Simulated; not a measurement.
## Relative stability

Two relaxed structures of CH6B2O, singlet (PBE0-D4/def2-TZVP; forces vanish, vibrations not checked).

A:

```xyz
10
angstrom
C -0.2385 1.3885 -0.4893
B -0.5976 -0.1093 -0.2387
B 0.5213 -1.3242 0.0734
O 1.0124 -1.7357 1.2726
H 0.8147 1.6114 -0.6673
H -0.5192 1.8961 0.4496
H -0.8530 1.8652 -1.2577
H -1.7674 -0.3981 -0.2992
H 0.9697 -1.9356 -0.8696
H 0.6576 -1.2584 2.0262
```

B:

C1  (-0.654, 0.163, 0.134)
B2  (-0.068, 1.335, -0.683)
B3  (0.337, -1.057, -0.014)
O4  (1.122, -1.491, 0.998)
H5  (0.449, 2.271, -0.143)
H6  (-0.849, 0.403, 1.183)
H7  (-0.076, 1.300, -1.880)
H8  (-1.568, -0.191, -0.361)
H9  (0.443, -1.654, -1.047)
H10  (1.019, -0.987, 1.810)
(Å)

Program: an electronic-structure code. Basis: def2-TZVPP. Cores are frozen in the correlated methods. B3LYP uses VWN-RPA correlation.

(1) Which structure is lower at CCSD(T), and by how much? (An estimate is asked for; the value comes from the calculation.)

No T1 diagnostic of these runs exceeds 0.014.

## Answers

(1) By the calculation: B, by 11.47 kcal/mol (electronic energy, against the other). By their contacts, A is CH₆B₂O ([CH3][BH][BH][OH]) and B is CH₆B₂O ([BH2][CH2][BH][OH]).

All methods give the same order:

```json
{"method": "PBE-D4", "E(B) − E(A) (kcal/mol)": "-9.61"}
{"method": "r2SCAN-D4", "E(B) − E(A) (kcal/mol)": "-10.82"}
{"method": "PBE0-D4", "E(B) − E(A) (kcal/mol)": "-10.24"}
{"method": "B3LYP-D4", "E(B) − E(A) (kcal/mol)": "-10.30"}
{"method": "wB97M-V", "E(B) − E(A) (kcal/mol)": "-11.68"}
{"method": "HF", "E(B) − E(A) (kcal/mol)": "-11.14"}
{"method": "MP2", "E(B) − E(A) (kcal/mol)": "-12.82"}
{"method": "CCSD", "E(B) − E(A) (kcal/mol)": "-11.22"}
{"method": "CCSD(T)", "E(B) − E(A) (kcal/mol)": "-11.47"}
```

Labels in which every atom is bracketed show which atoms are joined, not bond orders.

For scale, one of the runs: CCSD(T)/def2-TZVPP, 208 basis functions, launched by `dft run in.yaml --threads 2 --pin off --events-out ev --progress --plain --max-ram 4352MiB`. The run took 76 s on 2 CPU threads of an Arm Neoverse V1 (shared host), with 2.9 GiB of host memory at its peak.
